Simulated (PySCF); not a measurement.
Dipole moment (D) of eight silicon and germanium compounds: PBE beside CAM-B3LYP, computed with PySCF for isolated molecules in the bases named; differences from unrounded values. The eight are the first of their class met in an unordered collection, after screening for sound electronic states; none was chosen by its value, except that the dipole had to exceed 0.05 D. Each molecule has one DFT geometry for both levels.

| molecule | basis | CAM-B3LYP | PBE | difference |
|---|---|---|---|---|
| CH9ClOSi3, SMILES C[SiH2]O[Si@H]([SiH3])Cl | def2-TZVP | 1.90 | ? | ? |
| Ge(OH)2(SH)2 (GeH4O2S2), SMILES [OH][Ge]([SH])([SH])[OH] | def2-TZVP | 1.20 | ? | ? |
| C₃H₈OSi₂, SMILES O[Si@@H]1CC=C[SiH2]1 | def2-TZVP | 1.45 | 1.49 | 0.04 |
| B(Cl)(Me)(SiH3) (CH6BClSi), SMILES CB([SiH3])Cl | def2-TZVP | 1.39 | 1.32 | -0.07 |
| C₂H₆F₂Si, SMILES C[Si@H](F)CF | def2-TZVP | 3.09 | 2.88 | -0.21 |
| C2H9FOSi2, SMILES [SiH3][C@H]([Si@H](O)F)C | def2-TZVP | 1.78 | 1.77 | -0.01 |
| C2H6F2Si, SMILES F[C@H](C)[SiH2]F | def2-TZVP | 2.69 | 2.46 | -0.23 |
| C2H4F2Si, SMILES C([SiH2]F)(F)=C | def2-TZVP | 0.16 | ? | ? |

Task: Complete the blanks. (An estimate is asked for; the answer gives what the named calculation found.)

Result: 
- C2H4F2Si, SMILES C([SiH2]F)(F)=C, PBE: 0.20
- C2H4F2Si, SMILES C([SiH2]F)(F)=C, difference: 0.04
- Ge(OH)2(SH)2 (GeH4O2S2), SMILES [OH][Ge]([SH])([SH])[OH], PBE: 1.25
- Ge(OH)2(SH)2 (GeH4O2S2), SMILES [OH][Ge]([SH])([SH])[OH], difference: 0.05
- CH9ClOSi3, SMILES C[SiH2]O[Si@H]([SiH3])Cl, PBE: 1.87
- CH9ClOSi3, SMILES C[SiH2]O[Si@H]([SiH3])Cl, difference: -0.02

PBE lies below CAM-B3LYP in 5 and above it in 3 of the eight; the mean signed difference is -0.05 and the largest -0.23 D.
